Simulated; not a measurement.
Reactions of CH₅FOSeSi, SMILES `FCO[SiH2][SeH]`.

Program: an electronic-structure code. Geometries: PBE0-D4/def2-TZVP. ΔE: electronic, gas phase. CCSD(T)/CBS adds triple-zeta CCSD(T) − MP2 to the extrapolated MP2 energy (def2 sets, frozen cores). This one scheme is used for every species. DFT in def2-TZVPP. def2 core potentials past Kr. For Se, Sn outer-core shells are correlated without core-valence functions, which leaves a few kJ/mol of doubt a bond. Scalar relativity is left out up to krypton. Each species was taken in one conformer, which may not be the lowest. Close contacts that the SMILES don't draw, and that count in the energies: Se···Al 2.70 Å in `[AlH2][CH2][SiH2][SeH]`.

```tsv
reaction	HF/CBS(def2) (kcal/mol)	PBE0-D4 (kcal/mol)
`FCO[SiH2][SeH]` + `CC(O)(F)BCl` → `FCO[SiH2]BCl` + `CC(O)(F)[SeH]`	30.6	27.8
`FCO[SiH2][SeH]` + H₂S → `S[SiH2][SeH]` + `OCF`	11.3	5.9
`FCO[SiH2][SeH]` + CH₃OH → `CO[SiH2][SeH]` + `OCF`	-0.4	0.1
`FCO[SiH2][SeH]` + CH₃SH → `SC[SiH2][SeH]` + `OCF`	28.2	21.5
`FCO[SiH2][SeH]` + H₂O → `O[SiH2]OCF` + H₂Se	-13.9	-6.6
`FCO[SiH2][SeH]` + `N=C[SiH](N)F` → `N=C[SiH2][SeH]` + `N[SiH](F)OCF`	-4.8	-3.0
`FCO[SiH2][SeH]` + SiH₄ → `FCO[SiH2][SiH3]` + H₂Se	20.6	17.3
`FCO[SiH2][SeH]` + `[AlH2][CH2][SiH3]` → `[AlH2][CH2][SiH2][SeH]` + `FCO[SiH3]`	-2.4	-8.0
`FCO[SiH2][SeH]` + `C[O][SnH]([Cl])[Cl]` → `C[O][Sn]([Cl])([Cl])[SeH]` + `FCO[SiH3]`	-2.2	-0.6
`FCO[SiH2][SeH]` + PH₃ → `P[SiH2][SeH]` + `OCF`	21.5	13.7
```

Give the CCSD(T)/CBS values in the same order. (Best estimate.)

Computed: 28.6, 8.5, 0.3, 23.2, -7.9, -3.2, 19.4, -7.0, -1.9, 16.9 kcal/mol.

Largest T1 diagnostic: 0.013, for PH₃.

Wall-clock times of runs on species here (3 to 12 atoms): PBE0-D4/def2-TZVPP single point (26 runs), 0.2 to 4.5 s each on 2 to 4 threads, plus one NVIDIA H100 GPU for one of the runs; CCSD(T)/def2-TZVPP single point (26 runs), 0.3 s to 5.5 min each on 2 to 4 threads, plus one NVIDIA H100 GPU for one of the runs. They ran on various AMD EPYC, Arm Neoverse and Intel Xeon processors (where recorded). Some hosts and some GPUs were shared, so the times are rough. The program was a development build.
